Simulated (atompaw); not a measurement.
# Cutoff test, ruthenium, PAW (atompaw)

* Element: ruthenium
* Generator: atompaw 4.2.0.5
* Type: PAW
* Functional: PBE
* Relativity: scalar-relativistic
* Frozen core: [Ar] 3d10
* Valence charge: 16
* Reference configuration: 4s2 4p6 4d5 5s0 5p0 (charge +3)
* Partial waves: 4s (bound); 5s (bound, empty); 4p (bound); 5p (bound, empty); 4d (bound); 4d channel at -1.55 Ry
* Local potential: bessel scheme, radius 1.85 bohr
* Core correction: smooth core density matched at 1.75 bohr
* Augmentation charge: besselshape compensation charge, radius 1.75 bohr; PAW radius 2.15 bohr; waves and projectors: bloechl

The pseudo-atom Hamiltonian at the reference potential is diagonalised in spherical Bessel functions j_l(qr) that vanish at 20 bohr, with q² up to the cutoff. All-electron valence levels (Ry): 4s -8.1639, 5s -2.1128, 4p -5.9331, 5p -1.6191, 4d -2.7453.

How do the lowest levels (Ry) of each channel move with the cutoff, and are there ghosts?

```tsv
cutoff (Ry)	s #1	s #2	p #1	p #2	p #3	d #1	d #2	f #1	f #2	Σ f·Δε (mRy)
8	-7.6947	-1.9900	-5.1062	-1.3765	-0.6611	-2.1081	-0.8223	-0.6828	-0.4073	9086.6
10	-7.8979	-2.0482	-5.4005	-1.4381	-0.6829	-2.3051	-0.8629	-0.6855	-0.4089	5929.3
15	-8.0959	-2.1013	-5.7811	-1.5453	-0.7213	-2.5689	-0.9179	-0.6879	-0.4102	1930.1
18	-8.1437	-2.1109	-5.8486	-1.5733	-0.7316	-2.6681	-0.9425	-0.6880	-0.4103	933.6
21	-8.1555	-2.1123	-5.8891	-1.5933	-0.7390	-2.7039	-0.9533	-0.6881	-0.4103	488.4
30	-8.1631	-2.1128	-5.9288	-1.6166	-0.7477	-2.7386	-0.9669	-0.6881	-0.4103	61.1
35	-8.1638	-2.1128	-5.9320	-1.6185	-0.7483	-2.7433	-0.9694	-0.6881	-0.4103	17.2
40	-8.1639	-2.1128	-5.9327	-1.6189	-0.7485	-2.7448	-0.9702	-0.6881	-0.4103	5.7
45	-8.1639	-2.1128	-5.9330	-1.6190	-0.7485	-2.7451	-0.9704	-0.6881	-0.4103	1.9
55	-8.1639	-2.1128	-5.9331	-1.6191	-0.7486	-2.7453	-0.9705	-0.6881	-0.4103	0.2
60	-8.1639	-2.1128	-5.9331	-1.6191	-0.7486	-2.7453	-0.9705	-0.6881	-0.4103	0.1
400	-8.1639	-2.1128	-5.9331	-1.6191	-0.7486	-2.7453	-0.9705	-0.6881	-0.4103	0.0
```

Result: no extra level below or beside the all-electron valence levels (s, p, d, f tested); 10 mRy is reached at 40 Ry and 1 mRy at 50 Ry.

Cost: the atompaw run behind this took 1.5 s of wall time on one thread (processor not recorded).
